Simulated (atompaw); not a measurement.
# Cutoff test, radium, PAW (atompaw)

radium, PAW, made with atompaw 4.2.0.5 (PBE, scalar-relativistic). Core [Xe] 4f14 5d10, reference 6s2 6p6 6d0 7s2 7p0. Waves: 6s (bound): rc 1.90 bohr; 7s (bound): rc 3.00 bohr; 6p (bound): rc 2.65 bohr; 7p (bound, empty): rc 3.00 bohr; 6d (bound, empty): rc 3.00 bohr; 6d channel at 1 Ry: rc 3.00 bohr. Local part: bessel scheme, radius 2.70 bohr. Core correction: smooth core density matched at 1.70 bohr. Augmentation charge: gaussian compensation charge, radius 2.40 bohr; PAW radius 3.00 bohr; waves and projectors: custom rrkj gramschmidtortho.

The pseudo-atom Hamiltonian at the reference potential is diagonalised in spherical Bessel functions j_l(qr) that vanish at 20 bohr, with q² up to the cutoff. All-electron valence levels (Ry): 6s -2.5699, 7s -0.2412, 6p -1.2186, 7p -0.0741, 6d -0.0964.

Task: How do the lowest levels (Ry) of each channel move with the cutoff, and are there ghosts?

Result:

| cutoff (Ry) | s #1 | s #2 | s #3 | p #1 | p #2 | d #1 | d #2 | f #1 | f #2 | Σ f·Δε (mRy) |
| --- | --- | --- | --- | --- | --- | --- | --- | --- | --- | --- |
| 8 | -2.5688 | -0.2373 | 0.0027 | -1.2129 | -0.0702 | -0.0952 | 0.0485 | 0.0833 | 0.1873 | 43.7 |
| 10 | -2.5691 | -0.2406 | 0.0020 | -1.2173 | -0.0724 | -0.0962 | 0.0483 | 0.0833 | 0.1873 | 10.3 |
| 12 | -2.5691 | -0.2411 | 0.0019 | -1.2183 | -0.0736 | -0.0964 | 0.0483 | 0.0833 | 0.1873 | 3.2 |
| 15 | -2.5692 | -0.2411 | 0.0019 | -1.2184 | -0.0739 | -0.0964 | 0.0483 | 0.0833 | 0.1873 | 2.6 |
| 18 | -2.5696 | -0.2412 | 0.0018 | -1.2185 | -0.0740 | -0.0964 | 0.0483 | 0.0833 | 0.1873 | 1.3 |
| 21 | -2.5697 | -0.2412 | 0.0018 | -1.2185 | -0.0740 | -0.0964 | 0.0483 | 0.0833 | 0.1873 | 0.6 |
| 25 | -2.5698 | -0.2412 | 0.0018 | -1.2185 | -0.0740 | -0.0964 | 0.0483 | 0.0833 | 0.1873 | 0.4 |
| 30 | -2.5698 | -0.2412 | 0.0018 | -1.2185 | -0.0740 | -0.0964 | 0.0483 | 0.0833 | 0.1873 | 0.3 |
| 400 | -2.5699 | -0.2412 | 0.0018 | -1.2186 | -0.0740 | -0.0964 | 0.0483 | 0.0833 | 0.1873 | 0.0 |

Result: no extra level below or beside the all-electron valence levels (s, p, d, f tested); 10 mRy is reached at 12 Ry and 1 mRy at 21 Ry.

Cost: the atompaw run behind this took 13 s on one thread (processor not recorded).
